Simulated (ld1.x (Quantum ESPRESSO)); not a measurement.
## Cr (Z = 24): RRKJ pseudisation with PBE, scalar-relativistic reference atom.

Input for ld1.x (Quantum ESPRESSO) 7.5:

```
&input
   title='Cr', zed=24., rel=1, dft='PBE', iswitch=3,
   config='[Ar] 3d5 4s1 4p0',
   nld=3, rlderiv=3.05, eminld=-5.0, emaxld=5.0, deld=0.02
 /
 &inputp
   pseudotype=2, tm=.false., rho0=0.001, lloc=0,
   nlcc=.true., new_core_ps=.true.,
   file_pseudopw='Cr.UPF', file_wfcaegen='ae.wfc', file_wfcncgen='nc.wfc', file_beta='beta', file_chi='chi'
 /
3
3P  2  1   6.00   0.00  1.00  1.00  0.0
3D  3  2   5.00   0.00  2.00  2.00  0.0
4S  1  0   1.00   0.00  2.80  2.80  0.0
 &test
   configts(1)='3p6 3d5 4s1 4p0'
 /
```

Command:

```bash
ld1.x < Cr.in > Cr.out
```

The program printed (shortened: banner, matrices, multipoles, cross overlaps and the repeated all-electron block are left out):

```
Program LD1 v.7.5
     --------------------------- All-electron run ----------------------------

     Cr
     scalar relativistic calculation

     atomic number is 24.00
     dft =PBE   lsd =0 sic =0 latt =0  beta=0.20 tr2=1.0E-14
     Exchange-correlation= PBE
                           (   1   4   3   4   0   0   0)
     mesh =1183 r(mesh) =  99.18097 a.u. xmin = -7.00 dx = 0.01250
     1 Ry =  13.60569312 eV, c = 137.03599908

     n l     nl                  e(Ry)          e(Ha)          e(eV)
     1 0     1S 1( 2.00)      -432.2430      -216.1215     -5880.9659
     2 0     2S 1( 2.00)       -49.0343       -24.5172      -667.1462
     2 1     2P 1( 6.00)       -41.2106       -20.6053      -560.6988
     3 0     3S 1( 2.00)        -5.4382        -2.7191       -73.9910
     3 1     3P 1( 6.00)        -3.3400        -1.6700       -45.4429
     3 2     3D 1( 5.00)        -0.2141        -0.1070        -2.9129
     4 0     4S 1( 1.00)        -0.2945        -0.1473        -4.0069
     4 1     4P 1( 0.00)        -0.0727        -0.0363        -0.9885

     final scf error:  2.9E-15 reached in  30 iterations

     Etot =   -2101.058399 Ry,   -1050.529200 Ha,  -28586.355814 eV

     Ekin =    2122.324354 Ry,    1061.162177 Ha,   28875.693865 eV
     Encl =   -5013.937674 Ry,   -2506.968837 Ha,  -68218.097330 eV
     Eh   =     887.776586 Ry,     443.888293 Ha,   12078.815786 eV
     Exc  =     -97.221665 Ry,     -48.610832 Ha,   -1322.768135 eV

     normalization and overlap integrals

     s(1S/1S) =  1.000000  <r> =   0.0636  <r2> =    0.0054  r(max) =   0.0417
     s(2S/2S) =  1.000000  <r> =   0.2931  <r2> =    0.1015  r(max) =   0.2428
     s(2P/2P) =  1.000000  <r> =   0.2598  <r2> =    0.0831  r(max) =   0.1988
     s(3S/3S) =  1.000000  <r> =   0.9019  <r2> =    0.9400  r(max) =   0.7764
     s(3P/3P) =  1.000000  <r> =   0.9660  <r2> =    1.1034  r(max) =   0.7961
     s(3D/3D) =  1.000000  <r> =   1.5165  <r2> =    3.3298  r(max) =   0.8369
     s(4S/4S) =  1.000000  <r> =   3.4357  <r2> =   13.7956  r(max) =   2.7441
     s(4P/4P) =  1.000000  <r> =   5.2574  <r2> =   33.3166  r(max) =   3.9430

     ------------------------ End of All-electron run ------------------------

     --------------------- Generating NC pseudopotential ---------------------

      Generating local pot.: lloc=0, matching radius rcloc =   2.8000

      Computing core charge for nlcc:

       r > 0.46 : true rho core
      Core charge pseudized with two Bessel functions
      Integrated core pseudo-charge :   8.16

      Wfc   3P  rcut= 0.997  Estimated cut-off energy=      177.82 Ry
      This function has    0 nodes for 0 < r <    0.997

      Wfc   3D  rcut= 2.008  Estimated cut-off energy=       58.07 Ry
      This function has    0 nodes for 0 < r <    2.008

     ------------------- End of pseudopotential generation -------------------

     Computing logarithmic derivative in   3.05175
     Computing logarithmic derivative in   3.05175
     Computing the partial wave expansion
       no projector for channel:   0
     R is outside the sphere for l=    1 j= 0.00
     R is outside the sphere for l=    2 j= 0.00

     ---------------------- Testing the pseudopotential ----------------------

     Cr
     scalar relativistic calculation

     atomic number is 24.00   valence charge is 12.00
     dft =PBE   lsd =0 sic =0 latt =0  beta=0.20 tr2=1.0E-14
     mesh =1183 r(mesh) =  99.18097 xmin = -7.00 dx = 0.01250

     n l     nl             e AE (Ry)        e PS (Ry)    De AE-PS (Ry)
     2 1     3P   1( 6.00)       -3.33999       -3.33999       -0.00000
     3 2     3D   1( 5.00)       -0.21409       -0.21409        0.00000
     1 0     4S   1( 1.00)       -0.29450       -0.29450        0.00000
     3 1     4P   1( 0.00)       -0.07265       -0.05011       -0.02255  !

     eps = 3.2E-15  iter =  9

     Etot =   -2101.058399 Ry,   -1050.529200 Ha,  -28586.355814 eV
     Etotps =  -145.643400 Ry,     -72.821700 Ha,   -1981.579404 eV

     Ekin =      66.996267 Ry,      33.498133 Ha,     911.530644 eV
     Encl =    -166.902387 Ry,     -83.451193 Ha,   -2270.822654 eV
     Ehrt =      98.549751 Ry,      49.274875 Ha,    1340.837666 eV
     Ecxc =     -46.840812 Ry,     -23.420406 Ha,    -637.301712 eV
     (Ecc =     -29.074570 Ry,     -14.537285 Ha,    -395.579679 eV)
     Epseu=     -97.446219 Ry,     -48.723109 Ha,   -1325.823348 eV

     ---------------------- End of pseudopotential test ----------------------
```

Generation and configuration tests took about 5.6 s on one core of a shared server CPU.

Transferability test of the new file with ld1.x, input:

```
&input
   title='Cr', zed=24., rel=1, dft='PBE', iswitch=2,
   config='[Ar] 3d5 4s1 4p0'
 /
 &test
   file_pseudo='Cr.UPF', nconf=8,
   configts(1)='3p6 3d5 4s1 4p0',
   configts(2)='3p6 3d5 4s0 4p0',
   configts(3)='3p6 3d4 4s0 4p0',
   configts(4)='3p6 3d3 4s0 4p0',
   configts(5)='3p6 3d2 4s0 4p0',
   configts(6)='3p6 3d4 4s1 4p1',
   configts(7)='3p6 3d5.5 4s0.5 4p0',
   configts(8)='3p6 3d5 4s0.5 4p0'
 /
```

```bash
ld1.x < Cr.test.in > Cr.test.out
```

Pseudopotential blocks of its output, shortened (energy terms left out; the distinct warnings before each block abridged to one line each):

```
     Warning: n=2, l=1 expected 0 nodes, found 1
     ---------------------- Testing the pseudopotential ----------------------

     n l     nl             e AE (Ry)        e PS (Ry)    De AE-PS (Ry)
     2 1     3P   1( 6.00)       -3.33999       -3.33999       -0.00000
     3 2     3D   1( 5.00)       -0.21409       -0.21409        0.00000
     1 0     4S   1( 1.00)       -0.29450       -0.29450        0.00000
     3 1     4P   1( 0.00)       -0.07265       -0.05011       -0.02255  !

     eps = 9.0E-15  iter = 20

     Etot =   -2101.058399 Ry,   -1050.529200 Ha,  -28586.355814 eV
     Etotps =  -145.643399 Ry,     -72.821699 Ha,   -1981.579388 eV

     ---------------------- End of pseudopotential test ----------------------

          ---------------------- Testing the pseudopotential ----------------------

     n l     nl             e AE (Ry)        e PS (Ry)    De AE-PS (Ry)
     2 1     3P   1( 6.00)       -3.85684       -3.85020       -0.00665  !
     3 2     3D   1( 5.00)       -0.72577       -0.72638        0.00061
     1 0     4S   1( 0.00)       -0.73147       -0.73197        0.00050
     3 1     4P   1( 0.00)       -0.44104       -0.38748       -0.05356  !

     eps = 7.2E-15  iter = 22

     Etot =   -2100.551196 Ry,   -1050.275598 Ha,  -28579.454958 eV
     Etotps =  -145.136015 Ry,     -72.568008 Ha,   -1974.676083 eV
     dEtot_ae =       0.507204 Ry
     dEtot_ps =       0.507384 Ry,   Delta E=      -0.000180 Ry

     ---------------------- End of pseudopotential test ----------------------

          Warning: n=3, l=2 expected 0 nodes, found 1
     ---------------------- Testing the pseudopotential ----------------------

     n l     nl             e AE (Ry)        e PS (Ry)    De AE-PS (Ry)
     2 1     3P   1( 6.00)       -4.88474       -4.91481        0.03007  !
     3 2     3D   1( 4.00)       -1.67988       -1.69393        0.01405  !
     1 0     4S   1( 0.00)       -1.37009       -1.37880        0.00871  !
     3 1     4P   1( 0.00)       -0.98872       -0.87443       -0.11429  !

     eps = 2.7E-15  iter = 12

     Etot =   -2099.371357 Ry,   -1049.685678 Ha,  -28563.402430 eV
     Etotps =  -143.948053 Ry,     -71.974027 Ha,   -1958.513041 eV
     dEtot_ae =       1.687043 Ry
     dEtot_ps =       1.695345 Ry,   Delta E=      -0.008303 Ry

     ---------------------- End of pseudopotential test ----------------------

          ---------------------- Testing the pseudopotential ----------------------

     n l     nl             e AE (Ry)        e PS (Ry)    De AE-PS (Ry)
     2 1     3P   1( 6.00)       -6.15492       -6.20530        0.05038  !
     3 2     3D   1( 3.00)       -2.87533       -2.86885       -0.00648  !
     1 0     4S   1( 0.00)       -2.13084       -2.15731        0.02648  !
     3 1     4P   1( 0.00)       -1.66504       -1.46200       -0.20304  !

     eps = 4.2E-16  iter = 10

     Etot =   -2097.111372 Ry,   -1048.555686 Ha,  -28532.653770 eV
     Etotps =  -141.679670 Ry,     -70.839835 Ha,   -1927.650109 eV
     dEtot_ae =       3.947027 Ry
     dEtot_ps =       3.963729 Ry,   Delta E=      -0.016701 Ry

     ---------------------- End of pseudopotential test ----------------------

          ---------------------- Testing the pseudopotential ----------------------

     n l     nl             e AE (Ry)        e PS (Ry)    De AE-PS (Ry)
     2 1     3P   1( 6.00)       -7.60492       -7.62768        0.02276  !
     3 2     3D   1( 2.00)       -4.26285       -4.16751       -0.09533  !
     1 0     4S   1( 0.00)       -2.99021       -3.04647        0.05626  !
     3 1     4P   1( 0.00)       -2.44832       -2.12239       -0.32593  !

     eps = 1.4E-15  iter =  9

     Etot =   -2093.556959 Ry,   -1046.778479 Ha,  -28484.293517 eV
     Etotps =  -138.169514 Ry,     -69.084757 Ha,   -1879.892009 eV
     dEtot_ae =       7.501440 Ry
     dEtot_ps =       7.473884 Ry,   Delta E=       0.027556 Ry

     ---------------------- End of pseudopotential test ----------------------

          ---------------------- Testing the pseudopotential ----------------------

     n l     nl             e AE (Ry)        e PS (Ry)    De AE-PS (Ry)
     2 1     3P   1( 6.00)       -3.73309       -3.81327        0.08018  !
     3 2     3D   1( 4.00)       -0.54691       -0.60488        0.05797  !
     1 0     4S   1( 1.00)       -0.42770       -0.46176        0.03407  !
     3 1     4P   1( 1.00)       -0.15520       -0.13485       -0.02035  !

     eps = 9.6E-15  iter = 23

     Etot =   -2100.800717 Ry,   -1050.400359 Ha,  -28582.849872 eV
     Etotps =  -145.337887 Ry,     -72.668943 Ha,   -1977.422689 eV
     dEtot_ae =       0.257682 Ry
     dEtot_ps =       0.305512 Ry,   Delta E=      -0.047830 Ry

     ---------------------- End of pseudopotential test ----------------------

          ---------------------- Testing the pseudopotential ----------------------

     n l     nl             e AE (Ry)        e PS (Ry)    De AE-PS (Ry)
     2 1     3P   1( 6.00)       -3.24635       -3.23654       -0.00982  !
     3 2     3D   1( 5.50)       -0.14274       -0.14061       -0.00213
     1 0     4S   1( 0.50)       -0.27284       -0.27369        0.00085
     3 1     4P   1( 0.00)       -0.06427       -0.04628       -0.01799  !

     eps = 6.4E-15  iter = 21

     Etot =   -2101.005039 Ry,   -1050.502520 Ha,  -28585.629816 eV
     Etotps =  -145.589207 Ry,     -72.794604 Ha,   -1980.842077 eV
     dEtot_ae =       0.053360 Ry
     dEtot_ps =       0.054191 Ry,   Delta E=      -0.000831 Ry

     ---------------------- End of pseudopotential test ----------------------

          ---------------------- Testing the pseudopotential ----------------------

     n l     nl             e AE (Ry)        e PS (Ry)    De AE-PS (Ry)
     2 1     3P   1( 6.00)       -3.58319       -3.57952       -0.00367
     3 2     3D   1( 5.00)       -0.45608       -0.45595       -0.00013
     1 0     4S   1( 0.50)       -0.50443       -0.50449        0.00006
     3 1     4P   1( 0.00)       -0.24687       -0.20949       -0.03738  !

     eps = 4.4E-16  iter = 15

     Etot =   -2100.859459 Ry,   -1050.429729 Ha,  -28583.649091 eV
     Etotps =  -145.444426 Ry,     -72.722213 Ha,   -1978.872231 eV
     dEtot_ae =       0.198940 Ry
     dEtot_ps =       0.198972 Ry,   Delta E=      -0.000032 Ry

     ---------------------- End of pseudopotential test ----------------------
```
